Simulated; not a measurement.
Consider the ligand exchange at the Si–Te bond: `[SiH3][TeH]` + `CO[AsH2]` → `CO[AsH][SiH3]` + H₂Te.

Calculated with an electronic-structure code (gas phase, PBE0-D4/def2-TZVP geometries, no zero-point term in ΔE). CCSD(T)/CBS adds triple-zeta CCSD(T) − MP2 to the extrapolated MP2 energy (def2 sets, frozen cores). DFT in def2-TZVPP. B3LYP here is the variant with VWN-RPA as its local correlation; programs differ in this. Elements past krypton have def2 core potentials. For As, Te outer-core shells are correlated without core-valence functions, which leaves a few kJ/mol of doubt a bond. Scalar relativity is left out up to krypton. One conformer a species, not always the lowest.

| level | ΔE (eV) |
| --- | --- |
| PBE-D4 | 0.39 |
| BLYP | 0.38 |
| PBE0 | 0.44 |
| B3LYP | 0.41 |
| r2SCAN0 | 0.46 |
| HF/def2-TZVPP | 0.50 |
| CCSD(T)/def2-TZVPP | 0.41 |
| HF/CBS(def2) | 0.51 |

**Question.** What does CCSD(T)/CBS give? (Best estimate.)

**Answer.** The program gave: +0.46 eV. The listed levels differ from it by -0.07, -0.08, -0.02, -0.05, 0.00, 0.04, -0.05, 0.05 eV.

Largest T1 diagnostic among the species: 0.012.

From PBE to PBE0 (25 % exact exchange), in def2-TZVPP and without D4, ΔE moves by +0.03 eV. Leaving LDA and LC-ωPBE aside and taking each functional with its dispersion term where it has one, the values, not all of them listed here, spread over 0.10 eV, from BLYP-D4 to PBE-QIDH. At CCSD(T), def2-SVP lies −0.03 eV from the extrapolated value and def2-TZVPP −0.04 eV.

CCSD(T)/CBS has its own doubt, a few kJ/mol and more with outer-core shells, so smaller differences from it don't rank the levels.

Wall times of runs on species here (3 to 11 atoms): BLYP-D4/def2-TZVPP single point (4 runs), 0.25 to 5.5 s each; PBE0-D4/def2-TZVPP single point (4 runs), 0.25 to 8 s each; PBE0-D4/def2-TZVP relaxation (4 runs), 1.4 s to 2.6 min each; PBE0-D4/def2-TZVP vibrational analysis (4 runs), 1.5 s to 13 min each. They ran on 2 threads (processor not recorded). The program was a development build.
